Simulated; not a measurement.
Consider the ligand exchange at a Ga–I bond: `[F][Ga]([F])[I]` + `C[SeH]` → `C[Se][Ga]([F])[F]` + HI.

Calculated with an electronic-structure code (gas phase, PBE0-D4/def2-TZVP geometries, no zero-point term in ΔE). CCSD(T)/CBS adds triple-zeta CCSD(T) − MP2 to the extrapolated MP2 energy (def2 sets, frozen cores). DFT in def2-TZVPP. HSE06 is defined as in plane-wave codes. def2 core potentials past Kr. For Ga, I, Se outer-core shells are correlated without core-valence functions, which leaves a few kJ/mol of doubt a bond. Scalar relativity is left out up to krypton. Each species was taken in one conformer, which may not be the lowest.

Question: Is it downhill or uphill in electronic energy at CCSD(T)/CBS, and by how much? (Estimate.)

Answer: Computed: Uphill: ΔE = +16.6 kJ/mol.

Question: What do these levels give: PBE-D4, revPBE-D4, BLYP, HSE06, CAM-B3LYP, LC-ωPBE? (An estimate is asked.)

Answer: The calculation gave: PBE-D4 13.6, revPBE-D4 13.1, BLYP 15.8, HSE06 19.3, CAM-B3LYP 18.6, LC-ωPBE 20.2 kJ/mol.

Largest T1 diagnostic among the species: 0.013.

At CCSD(T), def2-SVP lies +5.7 kJ/mol from the extrapolated value and def2-TZVPP +0.4 kJ/mol. The D4 term adds −3.4 kJ/mol with B3LYP and −2.0 kJ/mol with PBE0; it sums over pairs of atoms, weighted by their polarisabilities, and B3LYP, whose exchange is more repulsive, gets the larger term.

B3LYP here is the variant with VWN-RPA as its local correlation; programs differ in this.

Wall-clock times of runs on species here (2 to 8 atoms): revPBE-D4/def2-TZVPP single point (4 runs), 0.3 to 2.6 s each; CCSD(T)/def2-SVP single point (4 runs), 0.35 to 17 s each; PBE0-D4/def2-TZVP relaxation (4 runs), 2 to 43 s each; PBE0-D4/def2-TZVP vibrational analysis (4 runs), 3.6 s to 3 min each. They ran on 2 to 4 threads of Arm Neoverse V1 or Arm Neoverse V2 (where recorded). Some hosts were shared with other jobs. The program was a development build.
